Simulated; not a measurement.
## Which method gave which barrier?

Saddle point of CH$_{9}$NOSi, singlet (CH₇NOSi ([CH3][O][SiH2][NH2]) + H₂ → SiNH₅ ([NH2][SiH3]) + CH₄O ([CH3][OH]); bonds formed: Si1–H8, O2–H7; bonds broken: Si1–O2, H7–H8), PBE0-D4/def2-TZVP structure:

```tsv
atom	x (Å)	y (Å)	z (Å)
Si1	-1.0733	0.5135	0.1735
O2	0.5296	-0.1583	0.9222
C3	1.6633	-0.4590	0.1248
H4	-1.9055	0.2881	1.3770
H5	-1.6614	1.5971	-0.6701
N6	-1.1074	-0.7169	-1.0323
H7	0.4407	0.9837	1.1394
H8	-0.1551	1.8452	0.9050
H9	2.0005	0.4246	-0.4300
H10	1.4115	-1.2371	-0.5958
H11	2.4667	-0.8027	0.7778
H12	-1.6966	-0.5898	-1.8372
H13	-0.9130	-1.6884	-0.8540
```

Basis: def2-TZVPP, with def2-QZVPP for the basis limit; cores frozen in the correlated methods. Extrapolation: Hartree–Fock as exp(−7.88 √X), correlation as X^−2.97. Four methods, as single points on the PBE0-D4 structures, gave these electronic barriers from the start structure: 49.38, 51.55, 58.50, 70.79 kcal/mol.

The methods were, in alphabetical order, BHLYP-D4, BLYP-D4, HF, PBE0-D4. Which gave which? (Judge from chemistry; the calculation decides.)

Computed: PBE0-D4 49.38; BLYP-D4 51.55; BHLYP-D4 58.50; HF 70.79 kcal/mol. For comparison, CCSD(T) at an estimated basis limit (MP2 extrapolated from triple and quadruple zeta, plus CCSD(T) − MP2 in triple zeta) gives 54.90 kcal/mol.

No T1 diagnostic of these runs exceeds 0.012.

Labels in which every atom is bracketed show which atoms are joined, not bond orders.

For scale, one of the runs: CCSD(T)/def2-TZVPP, 261 basis functions, launched by `dft run in.yaml --threads 4 --pin off --events-out ev --progress --plain --max-ram 9574MiB`. The run took 3.4 min on 4 CPU threads of an Intel Xeon (shared host), with 6.3 GiB of host memory at its peak.
